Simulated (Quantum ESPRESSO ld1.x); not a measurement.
Values are calculated unless marked as measured or tabulated.
Q: The aim is the astatine ion At2+ in [Hg] 6p3. This ld1.x (Quantum ESPRESSO 7.5) run was made with `OMP_NUM_THREADS=1 ld1.x < ld1.in > ld1.out`. Can the result be used? Name any fault.

```
 &input
    zed=85.0,
    iswitch=1,
    rel=1,
    dft='SCAN',
    config='[Hg] 6p3',
    prefix='ld1',
    max_out_wfc=37,
    file_charge='ld1.rho',
 /
```

Output (excerpt):

```
     Program LD1 v.7.5 starts

 %%%%%%%%%%%%%%%%%%%%%%%%%%%%%%%%%%%%%%%%%%%%%%%%%%%%%%%%%%%%%%%%%%%%%%%%%%%%%%
     Error in routine set_dft_from_name (2):
     libxc needed for this functional
 %%%%%%%%%%%%%%%%%%%%%%%%%%%%%%%%%%%%%%%%%%%%%%%%%%%%%%%%%%%%%%%%%%%%%%%%%%%%%%

     stopping ...
```

A: No (refused). The line at issue: dft='SCAN'. The program stops in set_dft_from_name with "libxc needed for this functional": this build has no Libxc. The sound input gives -22854.878 hartree.
